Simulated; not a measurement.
Consider the formal exchange of groups at the Si–N bond: `Cl[SiH2][NH][GeH3]` + `BCC=O` → `BC(C=O)[SiH2]Cl` + `[NH2][GeH3]`.

Program: an electronic-structure code. Geometries: PBE0-D4/def2-TZVP. ΔE: electronic, gas phase. CCSD(T)/CBS adds triple-zeta CCSD(T) − MP2 to the extrapolated MP2 energy (def2 sets, frozen cores). DFT in def2-TZVPP. For Ge outer-core shells are correlated without core-valence functions, which leaves a few kJ/mol of doubt a bond. Scalar relativity is left out up to krypton. Each species was taken in one conformer, which may not be the lowest.

```tsv
level	ΔE (kJ/mol)
PBE-D4	53.2
PBE	56.1
PBE0	59.8
HF/def2-QZVPP	83.2
```

Problem. What does CCSD(T)/CBS give? (Estimate.)

Solution. The calculation gave: +62.3 kJ/mol. The listed levels differ from it by -9.1, -6.2, -2.5, 20.9 kJ/mol.

Largest T1 diagnostic among the species: 0.014.

From PBE to PBE0 (25 % exact exchange), in def2-TZVPP and without D4, ΔE moves by +3.7 kJ/mol. In def2-TZVPP, CCSD(T) changes the Hartree–Fock value by −21.4 kJ/mol (the triples alone add −3.8 kJ/mol) and MP2 changes it by −22.3 kJ/mol. The D4 term adds −4.5 kJ/mol with B3LYP and −2.5 kJ/mol with PBE0; it sums over pairs of atoms, weighted by their polarisabilities, and B3LYP, whose exchange is more repulsive, gets the larger term.

B3LYP here is the variant with VWN-RPA as its local correlation; programs differ in this.

CCSD(T)/CBS has its own doubt, a few kJ/mol and more with outer-core shells, so smaller differences from it don't rank the levels.

Wall-clock times of runs on species here (7 to 12 atoms): PBE-D4/def2-TZVPP single point (4 runs), 1.2 to 3.9 s each; MP2/def2-QZVPP single point (4 runs), 9 to 48 s each; PBE0-D4/def2-TZVP relaxation (4 runs), 9 to 90 s each; CCSD(T)/def2-TZVPP single point (4 runs), 19 s to 6.5 min each. They ran on 2 to 4 threads of Arm Neoverse V1 or Arm Neoverse V2 (where recorded). Some hosts were shared with other jobs. The program was a development build.
